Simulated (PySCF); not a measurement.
Method: B3LYP-D3(BJ)/def2-TZVP // B3LYP-D3(BJ)/def2-SVP run with PySCF. Isolated molecules, 0 K electronic values unless said otherwise. One relaxed conformer stands for a flexible species; it need not be the lowest. B3LYP has the VWN-RPA correlation part, as in Gaussian. Delta-SCF ions had no search for a lower state. Excitations are Tamm–Dancoff values on a coarser integration grid. The basis has no diffuse functions, so Rydberg states are missing or too high.

Reference species: [In(Cl)3(NH3)] (neutral, multiplicity 1).

```
Quantity                                  Result
--------------------------------------  --------
HOMO                                    -8.41 eV
HOMO–LUMO gap                            6.11 eV
T1 excitation (TDA)                      4.75 eV
vertical ionisation energy (Delta-SCF)  10.44 eV
```

Changed species: [In(Cl)3(pyridine)] (adduct with pyridine; the reference has adduct with NH3).

Task: Give the shifts of the HOMO, HOMO–LUMO gap, T1 excitation (TDA) and vertical ionisation energy (Delta-SCF).

Result: the HOMO rises by 0.26 eV, to -8.15 eV; the HOMO–LUMO gap decreases by 0.63 eV, to 5.48 eV; the T1 excitation (TDA) decreases by 0.48 eV, to 4.27 eV; the vertical ionisation energy (Delta-SCF) drops by 0.44 eV, to 10.00 eV.
